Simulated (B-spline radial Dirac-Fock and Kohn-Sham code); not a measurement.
3p3/2 emission of Cf⁵⁺

System: californium as Cf⁵⁺ in the configuration [Rn] 5f7, inside a Watson sphere of charge -5 and radius 2 Å (a model of the Madelung potential; inside it an electron's potential energy is raised by 36.0 eV).

Method: independent-particle rates on relativistic LDA orbitals of the hole state (multipoles up to L = 3, Coulomb Auger matrix elements, transition energies from Dirac-Fock). Computed with a radial B-spline solver.

| line | multipole | energy (eV) | width (meV) | share (%) |
| --- | --- | --- | --- | --- |
| M3-M4 | E1 | 640.2 | 0.184 | 0.0891 |
| M3-M5 | E1 | 876.9 | 4.57 | 2.22 |
| M3-N1 | E1 | 3305.5 | 32.4 | 15.7 |
| M3-N2 | E2 | 3496.4 | 0.119 | 0.0577 |
| M3-N3 | E2 | 3829.6 | 0.101 | 0.0492 |
| M3-N4 | E1 | 4130.6 | 14.9 | 7.26 |
| Mγ | E1 | 4190.4 | 110 | 53.5 |
| M3-N6 | E2 | 4588.5 | 0.311 | 0.151 |
| M3-N7 | E2 | 4604.3 | 1.85 | 0.899 |
| M3-O1 | E1 | 4705.8 | 8.61 | 4.18 |
| M3-O4 | E1 | 4989.1 | 3.57 | 1.73 |
| M3-O5 | E1 | 5001.9 | 27.1 | 13.1 |
| M3-P1 | E1 | 5076.7 | 1.93 | 0.936 |
| M3-O7 | E2 | 5131.8 | 0.0937 | 0.0455 |

The listed lines hold 100.0 % of the radiative rate. The radiative width is 0.206 eV in the length form and 0.205 eV in the velocity form; the two differ because the transition energies are not eigenvalue differences of the potential that gave the orbitals.
